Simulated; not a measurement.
System: C4H6, charge 0, singlet. C4H6 (SMILES C#CCC).
B3LYP-D3(BJ)/def2-TZVP minimum from the program:
```
C
H 1 1.0939
H 1 1.0939 2 106.25
C 1 1.4575 2 108.96 3 117.25
C 4 1.2002 2 150.95 1 -177.78
H 5 1.0619 2 161.30 1 -179.05
C 1 1.5343 2 109.77 3 -118.64
H 7 1.0902 1 110.74 2 -61.87
H 7 1.0902 8 108.02 1 121.43
H 7 1.0909 8 108.47 9 117.38
```

Total energies in hartree. Radicals and triplets start from unrestricted determinants; spin-orbit coupling is neglected. Cores are frozen in correlated methods. No relativity. For partners of very few electrons the exact lower level stands in for a higher one.

```csv
species,HF/cc-pVTZ,CCSD(T)/cc-pVTZ,HF/cc-pVQZ,CCSD(T)/cc-pVQZ,CCSD(T)/cc-pVDZ,CCSDT(Q)/cc-pVDZ
1: C4H6 (SMILES C#CCC),-154.95621,-155.67425,-154.96615,-155.71932,-155.51253,-155.51483
2: C (triplet),-37.69157,-37.78076,-37.69331,-37.78654,-37.76038,-37.76071
3: H (doublet),-0.49981,-0.49981,-0.49995,-0.49995,-0.49928,-0.49928
```

### Question
Work out the enthalpy of formation at 298 K (by atomisation, with harmonic B3LYP-D3(BJ) thermal terms and the atoms' measured values of the G2/97 table; no spin-orbit terms) in kcal/mol: take Hartree-Fock from cc-pVQZ, extrapolate the CCSD(T) correlation energy as X^-3 (X = 3, 4), and add CCSDT(Q) - CCSD(T) in cc-pVDZ. The further terms named in the bracket sum to +1.65636 hartree. 1 hartree = 627.51 kcal/mol.

### Answer

Species 1: correlation (64·(-0.75317) - 27·(-0.71804))/37 = -0.77881; step -0.00230; E1 = -154.96615 + (-0.77881) + (-0.00230) = -155.74726
Species 2: correlation (64·(-0.09323) - 27·(-0.08919))/37 = -0.09618; step -0.00033; E2 = -37.69331 + (-0.09618) + (-0.00033) = -37.78982
Species 3: correlation (64·(0.00000) - 27·(0.00000))/37 = 0.00000; step +0.00000; E3 = -0.49995 + (0.00000) + (+0.00000) = -0.49995
+1·E1 -4·E2 -6·E3 +1.65636 = 0.06808 hartree = 42.7 kcal/mol. Measured: 39.5 kcal/mol, 165.4 kJ/mol (Active Thermochemical Tables 1.112 (ions: stationary electron), as tabulated in the package chemicals); atomic spin-orbit terms, which the calculations lack, would raise the computed values. The composite differs from it by +3.2 kcal/mol; core, relativistic and spin-orbit terms are not in it. A gap of this sign is expected with frozen cores: core correlation binds the molecule more than its atoms and would lower the computed value.
